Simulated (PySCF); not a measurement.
Ligand exchange on a metal centre used in film growth or etching (Zr NH2-OCH3). Isolated molecules, 0 K electronic values unless said otherwise. One relaxed conformer stands for each flexible species; it need not be the lowest.

The HOMO–LUMO gap from two functionals at the same geometries (PBE-D3(BJ)/def2-SVP), both in PySCF: PBE-D3(BJ)/def2-TZVP and B3LYP-D3(BJ)/def2-TZVP. B3LYP has the VWN-RPA correlation part, as in Gaussian. 

```csv
species,PBE-D3(BJ)/def2-TZVP (eV)
1 of 4 NH2 replaced by OCH3 ([Zr(NH2)3(OCH3)]),4.68
2 of 4 NH2 replaced by OCH3 ([Zr(NH2)2(OCH3)2]),4.35
3 of 4 NH2 replaced by OCH3 ([Zr(NH2)(OCH3)3]),4.77
4 of 4 NH2 replaced by OCH3 ([Zr(OCH3)4]),5.47
```

What does B3LYP-D3(BJ)/def2-TZVP give for each?


- 1 of 4 NH2 replaced by OCH3 ([Zr(NH2)3(OCH3)]): 6.19
- 2 of 4 NH2 replaced by OCH3 ([Zr(NH2)2(OCH3)2]): 6.06
- 3 of 4 NH2 replaced by OCH3 ([Zr(NH2)(OCH3)3]): 6.33
- 4 of 4 NH2 replaced by OCH3 ([Zr(OCH3)4]): 7.17
Over these rows, drawn at random from the members with no instability flagged (it was tested for open shells, ions and some series alone), PBE minus B3LYP-D3(BJ): mean -1.62 eV, from -1.71 eV to -1.50 eV.
